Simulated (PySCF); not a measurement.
A GIAO shielding run with PySCF 2.14 (density fitting, non-relativistic, gas phase) on `C([SiH](N)N)(=O)O`, CH₆N₂O₂Si:

```
$ OMP_NUM_THREADS=1 python probes_run.py task.json out

{"job": {"kind": "nmr", "xc": "B97-D", "basis": "pcSseg-1", "pop": false}, "charge": 0, "multiplicity": 1}
N     -0.729392     1.467797    -0.404765
Si    -0.465793     0.003320     0.449959
N     -1.605189    -1.177528    -0.046152
C      1.374239    -0.418007     0.040885
O      1.830505    -1.533825     0.054764
O      2.139754     0.655659    -0.244043
H      0.067305     2.067142    -0.588012
H     -1.596332     1.986827    -0.334953
H     -0.538896    -0.001557     1.945658
H     -1.704322    -1.416513    -1.026741
H     -1.781032    -1.977089     0.551104
H      3.037116     0.319514    -0.415671
```

Hardware: 1 thread of an Arm Neoverse V1, shared host.

Question: How large is the calculation?

Answer: 56 electrons, 139 basis functions and 738 auxiliary functions.

Question: How long does it take, and how much memory does it need?

Answer: 16 s of wall time, with 16 SCF cycles; peak memory 0.72 GiB. Times on a shared host scatter by some tens of per cent.

Question: And these other runs on the same molecule and hardware: GIAO shielding at B3LYP/pcSseg-1; GIAO shielding at BLYP/pcSseg-1; GIAO shielding at BP86/pcSseg-1; GIAO shielding at HF/pcSseg-1; GIAO shielding at KT2/pcSseg-1; GIAO shielding at KT3/pcSseg-1?

Answer: B3LYP/pcSseg-1: 139 functions, 9.5 s; BLYP/pcSseg-1: 139 functions, 16 s; BP86/pcSseg-1: 139 functions, 16 s; HF/pcSseg-1: 139 functions, 5.1 s; KT2/pcSseg-1: 139 functions, 16 s; KT3/pcSseg-1: 139 functions, 16 s.
